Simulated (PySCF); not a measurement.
# Ionisation energy along the 12-electron series

Calculated with PySCF 2.14 and a two-component X2C-1e Hamiltonian (Gaussian nucleus, no Breit or QED terms), each ion in its own even-tempered basis scaled to its charge; GMP2 freezes 1s2 and drops the highest virtual spinors. Values in eV. NIST values: (m) measured, (s) semi-empirical, (t) theoretical.

```
  ion  configuration  GHF (spin-free)  GMP2 (spin-free)  GHF (screened spin-orbit)  GMP2 (screened spin-orbit)             NIST
Fr⁷⁵⁺       [Ne] 3s2          10432.1           10435.3                    10430.3                     10434.3  10420 ± 100 (t)
Ac⁷⁷⁺       [Ne] 3s2          11042.1           11045.2                    11040.0                     11044.0  11030 ± 120 (t)
```

Q: Fill in the row of Ra⁷⁶⁺.

A: configuration: [Ne] 3s2; GHF (spin-free): 10734.1; GMP2 (spin-free): 10737.2; GHF (screened spin-orbit): 10732.1; GMP2 (screened spin-orbit): 10736.1; NIST: 10720 ± 110 (t).
